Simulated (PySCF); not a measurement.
## SiAt: frontier orbitals

UHF at R = 2.566 Å; PySCF, scalar-relativistic core potentials, basis sets Si def2-SVPD, At def2-SVPD with ECP60. State: ²Π (doublet), unpaired electrons π ↑. Only the outer orbitals are listed, counted within each symmetry, core potentials removing the inner ones.

```
spin  orbital  occ.  ε (eV)  on Si (%)            main shells (%)
   α       7σ     1  -26.00          7                    93 At s
   α       8σ     1  -17.01         81           81 Si s, 14 At p
   α       4π     1  -10.62         33           67 At p, 32 Si p
   α       9σ     1  -10.30         44  55 At p, 29 Si p, 14 Si s
   α       4π     1   -9.93          8                    91 At p
   α       5π     1   -7.86         68           68 Si p, 31 At p
   α       5π     0   -0.25         81   79 Si p, 10 At d, 9 At p
   α      10σ     0    1.33         25  64 At p, 22 Si p, 10 At s
   α      11σ     0    2.26        102                   100 Si s
   β       7σ     1  -25.88          5                    95 At s
   β       8σ     1  -15.22         70           69 Si s, 25 At p
   β       4π     1   -9.95          7                    93 At p
   β       9σ     1   -9.89         52  47 At p, 30 Si p, 22 Si s
   β       4π     1   -9.75          4                    96 At p
   β       5π     0    0.10         79   77 Si p, 12 At d, 9 At p
   β       5π     0    1.24         66  63 Si p, 17 At d, 17 At p
   β      10σ     0    1.46         18           74 At p, 16 Si p
```

**Question.** Which are the highest filled and the lowest empty level, where do they sit, and how wide is the gap?

**Answer.** Highest filled α 5π at -7.86 eV (in %: 68 Si p, 31 At p); lowest empty α 5π at -0.25 eV (in %: 79 Si p, 10 At d, 9 At p); the gap at UHF is 7.61 eV. Both belong to one degenerate shell, split only by its one-sided filling, so this is no excitation gap.

```
bond order (Mayer)                               : 1.16
⟨S²⟩                                             : 0.771
charge on Si (Mulliken, basis-dependent)         : 0.20
charge on Si (Löwdin, basis-dependent)           : 0.06
dipole moment (positive dipole means Si(−)At(+)) : -1.11 D
polarisability along the bond                    : 106.1 bohr³
polarisability across the bond                   : 61.4 bohr³
```

Shares are Mulliken populations and can fall outside 0 to 100 %.

These are scalar-relativistic numbers at best; spin–orbit coupling would shift them, the dissociation energy most. The state was picked by a PBE0 search and need not be the measured ground state.
